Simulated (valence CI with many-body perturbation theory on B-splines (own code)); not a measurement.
## Rf53+: key properties

Method: configuration interaction combined with many-body perturbation theory (CI+MBPT): five valence electrons over a frozen Dirac-Fock core [Kr] 4d10, radial functions for each j: 7 s, 7 p, 7 d, 7 f, 4 g, 2 h, with the one-electron correlation potential Σ1, the two-electron term Σ2, the three-electron term Σ3, Breit, model QED; selected CI, second order for the rest, scaled by the run's own slope (own B-spline code, finite nucleus).

The last digits are not significant, and no measured levels were compared; by estimate large intervals hold to a few tenths of a per cent, small ones and those within an open d or f shell to about a per cent. Among the levels kept, up to 910 cm⁻¹ of a level comes from second order outside the variational space, and about a tenth of that is noise between levels of different J, which matters for small intervals. Only levels of the ground parity were solved; by the run's estimate the other parity begins above the list, which can be wrong where configurations are misplaced. The start configuration was taken from a lighter ion of the sequence.

Levels are named by their leading jj configuration (3d3/2^4 stands for four electrons in 3d with j = 3/2), which in mixed levels can hold well under half, so a name can repeat and another be missing.

Rates and lifetimes use the calculated energies. Strong lines usually hold to 10 to 20 %, long lifetimes can be off by a factor of two.

Question: What is the ground level?

Answer: (4f5/2^5) J=5/2, composition 34 % 4f5 4G° + 22 % 4f5 2F° + 15 % 4f5 6H°, g = 0.763.

Question: What is the ionisation energy?

Answer: 3049.4 eV.

Question: Name the longest-lived excited levels whose lifetime is computed, and their main decay.

Answer: (4f5/2^3 4f7/2^2) J=21/2 at 59.82 eV lives 324 s, mostly by M1 to (4f5/2^3 4f7/2^2) J=19/2; (4f5/2^4 4f7/2) J=11/2 at 32.00 eV lives 28.9 ms, mostly by M1 to (4f5/2^4 4f7/2) J=9/2. The lifetime of (4f5/2^4 4f7/2) J=15/2 is too uncertain to give, and may be longer.

Question: How well does LS coupling describe the low levels?

Answer: Among the lowest 20 levels the leading LS term, summed over configurations, holds 30 % on average. For single configurations the figures are 30 % in LS and 92 % in jj coupling. Terms mix most in the J = 9/2 level at 37.65 eV, where the leading one holds 17 %.

The run behind this took 5.7 min of wall time on one thread of Intel Xeon at 2.3 GHz. The host was shared with other jobs, which can slow a run.
